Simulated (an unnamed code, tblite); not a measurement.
Cost and result up the ladder for Cu(pzH)F (C3H4CuFN2) (11 atoms). Charge 0, multiplicity 1. Geometry: PBE-D4/def2-SVP.

Cartesian coordinates in Å:
```
Cu -1.1601 -1.4066 -1.7274
N -0.2941 -0.4175 -0.4238
C 0.3104 -0.8118 0.7185
C 0.8422 0.2991 1.4086
C 0.5265 1.4031 0.6191
N -0.1501 0.9280 -0.4612
H 0.3299 -1.8749 0.9816
H 1.3854 0.2991 2.3583
H 0.7279 2.4724 0.7412
H -0.5388 1.4441 -1.2517
F -1.9794 -2.3348 -2.9631
```

The unnamed code on 4 threads of Intel Xeon on a shared host; xTB runs through tblite. Times are rough, summed over both states, and most runs start from the orbitals of an earlier one. No level here is sound enough to serve as a yardstick. The other state is a doublet.

The xTB rows come from tblite. Correlated methods freeze 15 core orbitals. The rows differ in basis, and correlated rows in double-zeta sets carry the largest basis error.

Correlated methods converge slowly with the basis, most of all in double-zeta sets.

Raw xTB energies of ions are shifted by several eV.

| level | functions | vertical IE (eV) | remarks |
| --- | --- | --- | --- |
| GFN1-xTB | 41 | 13.15 | – |
| PBE-D4/def2-TZVP (with forces) | 255 | 8.46 | – |
| CCSD(T)/def2-SVP | 135 | 8.01 | test for broken spin undecided (singlet) |
| GFN2-xTB | 37 | 12.97 | – |

Estimate how long each takes.

PBE-D4/def2-TZVP (with forces) 18 s; CCSD(T)/def2-SVP 2.5 min. On shared hardware such times vary by a factor of up to 3.

Run times (inputs of 11 atoms), on Intel Xeon at 2.7 GHz: PBE-D4/def2-TZVP single point in the unnamed code (2 runs), 4.1 to 14 s each on 4 threads. The times give a sense of scale. The machines were shared, so the times are rough. The unnamed code was a development build.
